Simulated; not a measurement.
All-electron atom: neutral moscovium in [Rn] 5f14 6d10 7s2 7p3 (a chosen configuration; the ground configuration is not known).

All-electron calculation, scalar-relativistic Kohn-Sham, PBE, spin-polarised, spherical densities, finite nucleus; open shells are filled with parallel spins first (spin-orbit coupling, left out, can overturn this in heavy ions); Fermi nuclear charge, rms radius 6.1 fm (estimated from 0.836 A^(1/3) + 0.57 fm). Program: a radial shooting solver on a logarithmic mesh with Libxc functionals.

Energy parts (eV):
| part | energy |
|---|---|
| total | -1372177.14 |
| kinetic | 1862099.29 |
| electron-nucleus | -3697846.40 |
| Hartree | 483125.29 |
| exchange-correlation | -19555.31 |

Orbitals (lengths in bohr, moments of r in powers of bohr):
orbital  occ.  eigenvalue (eV)      <r^4>
1s up       1        -206853.2  5.218e-08
1s down     1        -206853.2  5.218e-08
2s up       1        -42694.21  6.221e-06
2s down     1        -42694.20  6.221e-06
2p up       3        -31418.98  8.049e-06
2p down     3        -31418.96  8.049e-06
3s up       1        -11523.51  0.0002233
3s down     1        -11523.50  0.0002233
3p up       3        -8527.685  0.0003484
3p down     3        -8527.673  0.0003484
3d up       5        -6811.525  0.0002846
3d down     5        -6811.515  0.0002846
4s up       1        -3341.239   0.004149
4s down     1        -3341.223   0.004149
4p up       3        -2373.282   0.007015
4p down     3        -2373.266   0.007015
4d up       5        -1721.240   0.008562
4d down     5        -1721.223   0.008562
4f up       7        -1129.885   0.007643
4f down     7        -1129.869   0.007643
5s up       1        -893.9177    0.05871
5s down     1        -893.8876    0.05871
5p up       3        -569.6080     0.1105
5p down     3        -569.5809     0.1104
5d up       5        -329.5875     0.1858
5d down     5        -329.5525     0.1858
6s up       1        -176.2358     0.9481
6s down     1        -176.1550     0.9482
5f up       7        -111.7421     0.4014
5f down     7        -111.6931     0.4012
6p up       3         -85.6751      2.410
6p down     3         -85.6076      2.395
6d up       5         -21.6677      10.22
6d down     5         -21.3212      9.543
7s up       1         -18.7578      34.87
7s down     1         -17.6558      32.69
7p up       3          -4.7905      241.6
7p down     0          -3.0785      257.0

The highest occupied level is 7p up at -4.790 eV. Spin moment in Bohr magnetons: 3. Summed over all electrons, <r^2> = 94.79 bohr^2, which gives a Langevin (diamagnetic) susceptibility term of -75.1 x 10^-6 cm^3/mol. The electron density at the nucleus is 5.385e+07 e/bohr^3 (large components only).

The calculation behind this took 3 s on one thread (processor not recorded).
